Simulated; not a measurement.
Reactions of C4H8Ge, SMILES `[CH3][GeH2][C]1=CC1`.

Program: an electronic-structure code. Geometries: PBE0-D4/def2-TZVP. ΔE: electronic, gas phase. CCSD(T)/CBS adds triple-zeta CCSD(T) − MP2 to the extrapolated MP2 energy (def2 sets, frozen cores). This one scheme is used for every species. Functionals use def2-TZVPP. B3LYP here is the variant with VWN-RPA as its local correlation; programs differ in this. def2 core potentials past Kr. For Ge, I, Se outer-core shells are correlated without core-valence functions, which leaves a few kJ/mol of doubt a bond. Scalar relativity is left out up to krypton. Each species was taken in one conformer, which may not be the lowest.

```csv
reaction,B2PLYP (kJ/mol),ωB97M-V (kJ/mol),PBE0-D4 (kJ/mol),B3LYP-D4 (kJ/mol),CCSD(T)/CBS(def2) (kJ/mol)
`[CH3][GeH2][C]1=CC1` + H₂Se → `[CH3][GeH2][SeH]` + `C1=CC1`,-53,-54,-57,-55,-53
`[CH3][GeH2][C]1=CC1` + `C[SiH2]O` → `C[SiH2][O][GeH2][CH3]` + `C1=CC1`,-37,-38,-33,-40,-36
`[CH3][GeH2][C]1=CC1` → `C1=CC1` + `[CH3][GeH]`,165,164,179,157,174
`[CH3][GeH2][C]1=CC1` → `C=[CH][GeH2][CH]=C`,-88,-82,-71,-95,-91
`[CH3][GeH2][C]1=CC1` → `CC1=CC1` + `[GeH2]`,175,174,184,163,188
`[CH3][GeH2][C]1=CC1` + HI → `IC1=CC1` + `[CH3][GeH3]`,43,49,44,42,46
`[CH3][GeH2][C]1=CC1` + H–F → `[F][GeH2][C]1=CC1` + CH₄,-87,-82,-75,-87,-72
`[CH3][GeH2][C]1=CC1` + `B[O][GeH3]` → `B[O][GeH2][CH3]` + `[GeH3][C]1=CC1`,-8,-9,-9,-9,-9
`[CH3][GeH2][C]1=CC1` + GeH₄ → `[CH3][GeH2][GeH3]` + `C1=CC1`,-20,-22,-26,-23,-21
`[CH3][GeH2][C]1=CC1` + H₂S → `[CH3][GeH2][SH]` + `C1=CC1`,-40,-41,-43,-41,-38
```

Largest T1 diagnostic: 0.013, for `B[O][GeH3]`.

Wall times of runs on species here (2 to 15 atoms): PBE0-D4/def2-TZVPP single point (23 runs), 0.15 to 6 s each on 2 to 4 threads, plus one NVIDIA H100 GPU for 2 of the runs; PBE0-D4/def2-TZVP vibrational analysis (18 runs), 1.2 s to 3.6 min each on 2 to 4 threads. They ran on various AMD EPYC, Arm Neoverse and Intel Xeon processors (where recorded). Some hosts and some GPUs were shared, and the program was a development build.
